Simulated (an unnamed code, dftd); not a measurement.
System: C₂H₄ClF, charge 0, singlet. C2H4ClF ((1S)-1-chloro-1-fluoroethane, SMILES C[C@@H](F)Cl).
B3LYP-D3(BJ)/def2-TZVP minimum from the unnamed code:
```xyz
8

C     -1.5139    -0.5734     0.2273
C     -0.0190    -0.4599     0.3423
F      0.5875    -1.3235    -0.5369
Cl     0.5405     1.2125    -0.0308
H     -1.8319    -0.3170    -0.7825
H     -1.8110    -1.6002     0.4478
H     -1.9976     0.0975     0.9356
H      0.3609    -0.6816     1.3376
```

Wanted: enthalpy of formation at 298 K (by atomisation, with harmonic B3LYP-D3(BJ) thermal terms and the atoms' measured values of the G2/97 table; no spin-orbit terms), in kcal/mol. Open shells are spin-unrestricted; no spin-orbit coupling. Correlated methods leave the cores frozen. Rows without X2C or -DK are non-relativistic. CBS(X,Y): correlation extrapolated as X^-3, Hartree-Fock from the larger set. A bracket is a step between two methods taken in the basis named. The functionals are non-relativistic, so their misses hold any scalar relativity. Double hybrids freeze cores in their MP2 part. '+ core + X2C': CCSD(T) terms for core correlation (cc-pwCVTZ, 1s frozen past Ne) and scalar relativity (cc-pVTZ-DK). Where a partner has so few electrons that a lower coupled-cluster level is exact, that level stands in.

| level | program | enthalpy of formation at 298 K (kcal/mol) | difference against the last row |
|---|---|---|---|
| HF/cc-pV(D+d)Z | unnamed code | 125.7 | 202.5 |
| PBE-D4/def2-TZVPD | unnamed code + dftd4 | -93.8 | -17.0 |
| B2PLYP/def2-TZVPD | unnamed code | -65.2 | 11.6 |
| CCSD(T)/cc-pV(T+d)Z | unnamed code | -56.8 | 20.0 |
| CCSDT(Q)/cc-pV(D+d)Z | unnamed code | -21.0 | 55.8 |
| CCSD(T)/CBS(cc-pV(T+d)Z,cc-pV(Q+d)Z) + [CCSDT(Q) - CCSD(T)]/cc-pV(D+d)Z + core + X2C | unnamed code | -76.8 | 0.0 |
